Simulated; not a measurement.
Neutral moscovium, 115 electrons, occupied as [Rn] 5f14 6d10 7s2 7p3 (a chosen configuration; the ground configuration is not known). Method: Dirac Kohn-Sham, PBE, spin-unpolarised, spherical densities, finite nucleus; open shells fill j = l - 1/2 first; Fermi nuclear charge, rms radius 6.1 fm (estimated from 0.836 A^(1/3) + 0.57 fm); computed with a radial shooting solver on a logarithmic mesh with Libxc functionals.

Unscreened Slater integrals over Kohn-Sham orbitals (eV). Large and small components are both included.

\begin{tabular}{lr}
integral & value \\ \hline
F0(7p3/2,7p3/2) & 6.4298 \\
F2(7p3/2,7p3/2) & 3.3472 \\
F0(7p3/2,7p1/2) & 7.5153 \\
G2(7p3/2,7p1/2) & 3.0739 \\
F0(7p3/2,7s1/2) & 7.8758 \\
G1(7p3/2,7s1/2) & 2.8741 \\
F0(7p3/2,6d5/2) & 8.1837 \\
F2(7p3/2,6d5/2) & 2.3630 \\
G1(7p3/2,6d5/2) & 0.92491 \\
G3(7p3/2,6d5/2) & 0.74220 \\
F0(7p1/2,7p1/2) & 9.6178 \\
F0(7p1/2,7s1/2) & 10.509 \\
G1(7p1/2,7s1/2) & 6.9250 \\
F0(7p1/2,6d5/2) & 11.433 \\
G3(7p1/2,6d5/2) & 2.5689 \\
F0(7s1/2,7s1/2) & 11.748 \\
F0(7s1/2,6d5/2) & 13.215 \\
G2(7s1/2,6d5/2) & 4.6982 \\
F0(6d5/2,6d5/2) & 16.057 \\
F2(6d5/2,6d5/2) & 8.5618 \\
F4(6d5/2,6d5/2) & 5.7647 \\
\end{tabular}

The calculation behind this took 0.21 s of wall time on one thread (processor not recorded).
